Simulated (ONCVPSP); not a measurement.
# Building the ONCV potential for Es (PBE, fully relativistic).

```json
{"Element": "Es", "Generator": "ONCVPSP 4.0.1", "Type": "optimised norm-conserving Vanderbilt (ONCV)", "Functional": "PBE", "Relativity": "fully relativistic", "Frozen core": "[Xe] 4f14", "Valence charge": "31", "Reference configuration": "5d10 5f10 6s2 6p6 6d1 7s2", "Partial waves": "6s+7s: rc 1.90 bohr, ncon 3, nbas 8, qcut 7.5 1/bohr, 2 projectors; 6p: rc 2.05 bohr, ncon 4, nbas 7, qcut 5.3 1/bohr, 3 projectors, debl 3.5 Ha; 5d+6d: rc 1.15 bohr, ncon 5, nbas 9, qcut 11.6 1/bohr, 2 projectors; 5f: rc 1.05 bohr, ncon 3, nbas 8, qcut 11 1/bohr, 2 projectors, debl 0.6 Ha", "Local potential": "polynomial inside 0.90 bohr (lpopt 5, dvloc0 1 Ha)", "Core correction": "Teter function, fcfact 5.75, rcfact 1.6"}
```

Open shells are filled in proportion to 2j + 1.

* Cutoffs needed: 123 Ha and 326 Ha (the cutoffs (Ha) at which the residual kinetic energy of the hardest occupied pseudo-wave falls to 1 and 0.1 mHa per electron)
* Ghost test: ghosts flagged at negative energy: s at -596.3 eV, p3/2 at -35.6 eV; GHOST(+) flagged for p1/2 at 46.7 eV; a true bound ghost makes a file unfit for plane-wave use
* Configuration tests: 1 of 4 tests not solved or not reliable
* rms error of d²Exc/dni dnj: 4.66 mHa without and 2.29 mHa with the model core

The ONCVPSP run behind this needed 11 s on one thread (processor not recorded).
